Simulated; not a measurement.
The titanium ion Ti3+, 19 electrons, occupied as [Ar] 3d1. Method: scalar-relativistic Kohn-Sham, PBE, spin-polarised, spherical densities, finite nucleus; open shells are filled with parallel spins first; Fermi nuclear charge, rms radius 3.5921 fm; computed with a radial shooting solver on a logarithmic mesh with Libxc functionals.

Local quantities along the radius. ELF = 1/(1 + alpha^2) is the electron localisation function; alpha = (tau - tau_W)/tau_unif compares the Pauli kinetic energy density with that of the uniform gas (summed over spins); -r V(r) is the screened charge that the Kohn-Sham potential of spin up presents (atomic units). tau is taken from the large components.

r (bohr),ELF,alpha,-r V(r)
0.002582,1.000,0.01435,21.85
0.003283,1.000,0.01466,21.80
0.004173,1.000,0.01523,21.73
0.005348,1.000,0.01615,21.65
0.006798,1.000,0.01747,21.54
0.008642,1.000,0.01941,21.41
0.01099,1.000,0.02228,21.23
0.01397,0.999,0.02663,21.02
0.0179,0.999,0.03377,20.73
0.02275,0.998,0.04535,20.39
0.02892,0.996,0.06597,19.98
0.03677,0.989,0.1058,19.47
0.04674,0.965,0.1899,18.86
0.0599,0.868,0.3903,18.12
0.07614,0.597,0.8215,17.28
0.0968,0.317,1.467,16.32
0.1231,0.282,1.597,15.23
0.1564,0.488,1.023,14.11
0.2005,0.748,0.5797,12.85
0.2548,0.843,0.4311,11.56
0.324,0.798,0.5024,10.27
0.4118,0.423,1.168,8.995
0.5236,0.122,2.683,7.717
0.6656,0.363,1.324,6.719
0.8529,0.800,0.4993,5.727
1.084,0.853,0.4158,4.881
1.378,0.755,0.5696,4.238
1.752,0.437,1.135,3.792
2.228,0.092,3.144,3.558
2.854,0.008,10.91,3.435
3.629,0.001,37.71,3.288
4.613,0.000,163.0,3.144

On this mesh the ELF has minima near r = 0.11, 0.52 bohr, which separate the shells, and maxima near 0.25 (0.84), 1.1 (0.85).

The run behind this took 0.18 s (wall time) on one thread (processor not recorded).
